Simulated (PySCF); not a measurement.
MSe for M along the sixth-period p block

CCSD(T) with double-zeta basis sets in PySCF, for the lowest determinant that a PBE0 search found; no spin–orbit coupling. De refers to high-spin ground-configuration atoms.

```csv
M,basis,"reference, frozen orbitals",state (unpaired electrons),Re (Å),ωe (cm⁻¹),De (eV)
Tl,def2-SVP,"UHF, 13",doublet (π ↑),2.745,178,2.42
Pb,def2-SVP,"RHF, 13",singlet (closed shell),2.458,274,3.82
At,def2-SVP,"UHF, 13",doublet (π ↑),2.619,220,1.52
```

The shortest bond is that of PbSe (2.458 Å), the longest that of TlSe (2.745 Å). PbSe is bound most strongly (3.82 eV) and AtSe least (1.52 eV).

The state changes along the series, so neighbouring rows are not always alike in their bonding.

Correlated steps freeze 13 core orbitals. Correlated levels converge slowly with the basis: in double zeta they bind strong bonds too weakly, by up to about 1 eV, and carry superposition errors of some tenths. These are scalar-relativistic numbers at best; spin–orbit coupling would shift them, the dissociation energy most. Where the molecule has an RHF reference, its open-shell atoms are computed with UHF. The CCSD T1 diagnostic is raised in PbSe, a sign that a single reference may not be enough there. States were picked by a PBE0 search and need not be the measured ground states.
